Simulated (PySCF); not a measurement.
Work out the structure from these simulated measurements.

Formula: C7H14OS.

| Quantity | Value |
| --- | --- |
| Rotational structure | rotational constants A, B, C: 2.493, 0.971, 0.763 GHz [PBE0-D3(BJ)/def2-SVP] |
| 13C NMR | chemical shifts (computed TMS as zero) by class: 65.7 (1 C), 61.9 (1 C), 37.3 (1 C), 36.7 (1 C), 32.4 (1 C), 26.8 (1 C), 23.0 (1 C) ppm [GIAO PBE0/pcSseg-1] |
| 1H NMR | chemical shifts (computed TMS as zero) by class: 2.92 (1 H), 2.69 (1 H), 2.69 (1 H), 2.29 (1 H), 1.89 (1 H), 1.62 (1 H), 1.55 (1 H), 1.24 (1 H), 1.22 (1 H), 1.20 (1 H), 0.97 (1 H), 0.94 (3 H) ppm [GIAO PBE0/pcSseg-1] |
| UV, first state | lowest singlet excitation: 5.48 eV (226 nm, f = 0.004) [TDDFT B3LYP/def2-SVPD] |
| Triplet | lowest triplet excitation (Tamm–Dancoff): 4.94 eV [TDA B3LYP/def2-SVPD] |
| UV, strongest line | among the 10 lowest singlet transitions: S4 at 5.97 eV (208 nm, f = 0.044) [TDDFT B3LYP/def2-SVPD] |

Gas-phase values; electronic properties from PySCF, density fitting. Levels stand in brackets. The structure is a single PBE0-D3(BJ)/def2-SVP conformer in the gas phase; no vibrational or solvent corrections. NMR classes are plain means over equivalent atoms (diastereotopic ones count apart unless rotation or inversion swaps them), as if these changed places fast.

Task: Give a SMILES that accounts for the data.

Result: Numbering: `[CH3:1][C@@H:2]1[CH2:3][CH2:4][CH2:5][S@@:6](=[O:7])[CH2:8][CH2:9]1`. 7 carbons fall into 7 classes; from least to most shielded: ring sp3 carbon bound to sulfur [C8] (65.7 ppm), ring sp3 carbon bound to sulfur [C5] (61.9 ppm), ring CH2 carbon [C3] (37.3 ppm), ring CH2 carbon [C9] (36.7 ppm), sp3 CH carbon [C2] (32.4 ppm), methyl carbon [C1] (26.8 ppm), ring CH2 carbon [C4] (23.0 ppm). Hydrogen classes from least to most shielded: 1 H on an sp3 carbon bound to sulfur, C8 (2.92 ppm), 1 H on an sp3 carbon bound to sulfur, C5 (2.69 ppm), 1 H on an sp3 carbon bound to sulfur, C5 (2.69 ppm), 1 H on an sp3 carbon bound to sulfur, C8 (2.29 ppm), 1 H on a ring CH2 carbon, C4 (1.89 ppm), 1 H on a ring CH2 carbon, C9 (1.62 ppm), 1 H on a ring CH2 carbon, C4 (1.55 ppm), 1 H on a ring CH2 carbon, C3 (1.24 ppm), 1 H on a ring CH2 carbon, C9 (1.22 ppm), 1 H on an sp3 CH carbon, C2 (1.20 ppm), 1 H on a ring CH2 carbon, C3 (0.97 ppm), 3 H on a methyl carbon, C1 (0.94 ppm). The optimised geometry has point group C1 and is an asymmetric top. Structure: `C[C@@H]1CCC[S@@](=O)CC1`. Computed isomers that give other values at the same levels: `C[C@@H](C1CCC1)[S@@](C)=O` (rotational constant A: 2.158 GHz; this holds for the one conformer computed). The assignments are read from this structure; whether some other isomer fits the data as well wasn't checked. The mirror image fits equally.

Wall-clock times with 23 atoms in the input: PBE0/pcSseg-1 NMR shielding, 54 s; PBE0-D3(BJ)/def2-SVP geometry optimisation (2 runs), 3.7 to 4.4 min each; TDDFT B3LYP/def2-SVPD, 6.3 min. They ran on one thread of Arm Neoverse V1 (where recorded). The times give a sense of scale, and aren't a controlled comparison. Some hosts were shared, so the times are rough.
